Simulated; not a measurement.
Someone meant to run the program with MP2/cc-pVTZ on N (SMILES [N+]), charge +1, triplet.

The input:
Input:
```yaml
crystal:
  periodic: [false, false, false]
  atoms:
    - {symbol: N, position: [0.00000000, 0.00000000, 0.00000000]}
basis:
  gaussian:
    orbitals: cc-pVTZ
total_charge: 1
magnetization: {spin_polarized: true, initial_magnetization: 2}
correlation: {method: mp2}
```

It wrote (shortened):

```
Error: invalid value for `crystal.atoms`: an atom of a molecule in open space has symbol and position_ang alone
```

Q: Why isn't this the intended calculation, and what should change?

A: position was typed without its unit. The program stops before any SCF cycle: `Error: invalid value for 'crystal.atoms': an atom of a molecule in open space has symbol and position_ang alone`. Mend: position_ang.
Input:
```diff
   atoms:
-    - {symbol: N, position: [0.00000000, 0.00000000, 0.00000000]}
+    - {symbol: N, position_ang: [0.00000000, 0.00000000, 0.00000000]}
 basis:
```
The mended run converges to -53.96168 Eh.
